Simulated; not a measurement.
Consider the substitution at a C–Ge bond: `[CH3][Ge]([CH3])([CH3])[CH3]` + `[SH][SnH3]` → `C[S][SnH3]` + `[CH3][GeH]([CH3])[CH3]`.

Gas-phase electronic energies from the program, PBE0-D4/def2-TZVP geometries. CCSD(T)/CBS is the MP2 limit (def2-TZVPP, def2-QZVPP) plus CCSD(T) − MP2 in def2-TZVPP, frozen cores. DFT in def2-TZVPP. B3LYP here is the variant with VWN-RPA as its local correlation; programs differ in this. HSE06 is defined as in plane-wave codes. def2 core potentials past Kr. For Ge, Sn outer-core shells are correlated without core-valence functions, which leaves a few kJ/mol of doubt a bond. Scalar relativity is left out up to krypton.

`[CH3][Ge]([CH3])([CH3])[CH3]`:

```xyz
17

C     0.067   -0.127    1.953
Ge    0.000    0.000    0.000
C    -1.311    1.359   -0.521
C    -0.523   -1.733   -0.749
C     1.766    0.501   -0.683
H     0.360    0.829    2.392
H    -0.909   -0.403    2.355
H     0.792   -0.882    2.266
H    -1.363    1.447   -1.608
H    -1.038    2.334   -0.112
H    -2.304    1.098   -0.151
H    -0.569   -1.683   -1.839
H    -1.505   -2.032   -0.378
H     0.198   -2.505   -0.473
H     2.513   -0.245   -0.403
H     1.750    0.577   -1.772
H     2.077    1.465   -0.277
```

`[SH][SnH3]`:

Cartesian coordinates in Å:
```
S 1.677 -0.791 -0.168
Sn -0.560 0.011 0.201
H 2.036 0.271 -0.907
H -1.349 0.202 -1.299
H -0.501 1.501 1.029
H -1.302 -1.195 1.144
```

`C[S][SnH3]`:

Z-matrix (Å, degrees):
```
C
S 1 1.817
H 1 1.090 2 111.6
H 1 1.090 2 106.5 3 118.3
H 1 1.090 2 111.6 3 -123.3
Sn 2 2.394 1 99.5 3 61.6
H 6 1.709 2 108.9 1 -59.2
H 6 1.701 2 106.7 1 -179.7
H 6 1.709 2 108.9 1 59.7
```

`[CH3][GeH]([CH3])[CH3]`:

Cartesian coordinates in Å:
```
C 1.199 0.698 -1.229
Ge 0.141 -0.491 -0.091
C -1.761 -0.285 -0.501
C 0.465 -0.072 1.793
H 2.264 0.590 -1.015
H 1.036 0.470 -2.283
H 0.917 1.738 -1.054
H 0.560 -1.956 -0.362
H -2.078 0.743 -0.318
H -2.365 -0.947 0.123
H -1.959 -0.525 -1.547
H 1.521 -0.191 2.039
H 0.176 0.959 2.005
H -0.115 -0.731 2.441
```

```
             level  ΔE (kJ/mol)  difference from CCSD(T)/CBS
       LDA (SPW92)         45.1                         -4.5
            PBE-D4         44.8                         -4.8
           BLYP-D4         44.5                         -5.1
         r2SCAN-D4         48.8                         -0.8
            B97M-V         45.5                         -4.1
           PBE0-D4         47.2                         -2.4
          B3LYP-D4         46.8                         -2.8
        r2SCANh-D4         49.2                         -0.4
        r2SCAN0-D4         49.8                          0.2
          HSE06-D4         47.1                         -2.5
          BHLYP-D4         48.4                         -1.2
      CAM-B3LYP-D4         48.8                         -0.8
           ωB97M-V         50.2                          0.6
            B2PLYP         48.9                         -0.7
          PBE-QIDH         50.5                          0.9
               PBE         43.7                         -5.9
            revPBE         43.2                         -6.4
              BLYP         43.5                         -6.1
            r2SCAN         48.1                         -1.5
              PBE0         46.1                         -3.5
             B3LYP         45.5                         -4.1
           r2SCANh         48.5                         -1.1
           r2SCAN0         49.0                         -0.6
             HSE06         46.0                         -3.6
             BHLYP         47.5                         -2.1
         CAM-B3LYP         47.6                         -2.0
           LC-ωPBE         48.9                         -0.7
RPA@PBE/def2-TZVPP         52.9                          3.3
       HF/def2-SVP         49.0                         -0.6
      MP2/def2-SVP         51.7                          2.1
  CCSD(T)/def2-SVP         49.3                         -0.3
     HF/def2-TZVPP         47.0                         -2.6
    MP2/def2-TZVPP         55.5                          5.9
SCS-MP2/def2-TZVPP         52.5                          2.9
   CCSD/def2-TZVPP         55.0                          5.4
CCSD(T)/def2-TZVPP         54.6                          5.0
    MP2/def2-QZVPP         52.3                          2.7
SCS-MP2/def2-QZVPP         49.5                         -0.1
     MP2/CBS(def2)         50.5                          0.9
    CCSD/CBS(def2)         50.0                          0.4
       CCSD(T)/CBS         49.6                            0
```

Largest T1 diagnostic among the species: 0.012.

In def2-TZVPP, CCSD(T) changes the Hartree–Fock value by +7.6 kJ/mol (the triples alone add −0.4 kJ/mol) and MP2 changes it by +8.5 kJ/mol. From BLYP to BHLYP (50 % exact exchange), in def2-TZVPP and without D4, ΔE moves by +4.0 kJ/mol. Leaving LDA and LC-ωPBE aside and taking each functional with its dispersion term where it has one, the values, not all of them listed here, spread over 7.5 kJ/mol, from revPBE-D4 to PBE-QIDH.

CCSD(T)/CBS has its own doubt, a few kJ/mol and more with outer-core shells, so smaller differences from it don't rank the levels.

Wall times of runs on species here (6 to 17 atoms): HSE06-D4/def2-TZVPP single point, 1.1 s on 2 threads; BHLYP-D4/def2-TZVPP single point (4 runs), 1 to 4.6 s each on 2 to 4 threads, plus one NVIDIA H100 GPU for one of the runs; r2SCAN-D4/def2-TZVPP single point (4 runs), 1.6 to 8.5 s each on 2 to 4 threads, plus one NVIDIA H100 GPU for one of the runs; r2SCANh-D4/def2-TZVPP single point (4 runs), 1.6 to 8.5 s each on 2 to 4 threads, plus one NVIDIA H100 GPU for one of the runs; wB97M-V/def2-TZVPP single point (4 runs), 3.6 to 19 s each on 2 to 4 threads, plus one NVIDIA H100 GPU for one of the runs; PBE0-D4/def2-TZVP vibrational analysis (3 runs), 25 s to 2.9 min each on 2 to 4 threads. They ran on AMD EPYC 7R13 or Intel Xeon Platinum 8488C (where recorded). Some hosts and some GPUs were shared, so the times are rough. The program was a development build.
